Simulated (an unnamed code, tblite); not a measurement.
Cost and result up the ladder for HfCp2(OH)2 (C10H12HfO2) (25 atoms). Total charge 0; singlet. Geometry: PBE-D4/def2-SVP.

```xyz
25

Hf   -0.2439   -0.2993    0.3565
C     1.4245   -0.4892   -1.5761
C     0.8353   -1.7757   -1.4361
C     1.2462   -2.3157   -0.1795
C     2.0956   -1.3633    0.4514
C     2.1969   -0.2256   -0.4010
H     1.3134    0.1814   -2.4369
H     0.1559   -2.2594   -2.1478
H     0.9355   -3.2841    0.2308
H     2.5793   -1.4710    1.4300
H     2.7814    0.6804   -0.1971
C    -1.8095    1.6180    1.0265
C    -2.2020    1.2391   -0.2882
C    -1.1303    1.5446   -1.1770
C    -0.0805    2.1388   -0.4081
C    -0.4980    2.1783    0.9507
H    -2.3929    1.4823    1.9451
H    -3.1550    0.7774   -0.5745
H    -1.1247    1.3720   -2.2606
H     0.8756    2.5059   -0.8005
H     0.0913    2.5426    1.8006
O    -1.6566   -1.6963    0.1046
H    -2.5561   -1.5737    0.4520
O    -0.0195   -0.3600    2.3456
H     0.3379   -1.1474    2.7898
```

The unnamed code on 4 threads of AMD EPYC 9R45 on a shared host; xTB runs through tblite. Times are rough, summed over both states, and most runs start from the orbitals of an earlier one. PBE0-D4/def2-SVP serves as the yardstick here, not as an exact answer. The other state is a doublet.

In the def2 sets Hf takes a core potential; there is no spin–orbit coupling. The xTB rows come from tblite.

Raw xTB energies of ions are shifted by several eV.

```
           level  functions  wall time  vertical IE (eV)  difference from PBE0-D4/def2-SVP (eV)
        GFN2-xTB         69          -             12.26                                   4.07
        GFN1-xTB         81          -             13.16                                   4.97
 PBE-D4/def2-SVP        260      6.7 s              7.84                                  -0.35
PBE0-D4/def2-SVP        260       15 s              8.19                                   0.00
```

Wall times with 25 atoms in the input: PBE-D4/def2-SVP single point in the unnamed code (2 runs), 2.1 to 4.6 s each on 4 threads; PBE0-D4/def2-SVP single point in the unnamed code (2 runs), 3.5 to 12 s each on 4 threads. They ran on AMD EPYC 9R45. Each time covers all that its run computed. The machines were shared, and the unnamed code was a development build.
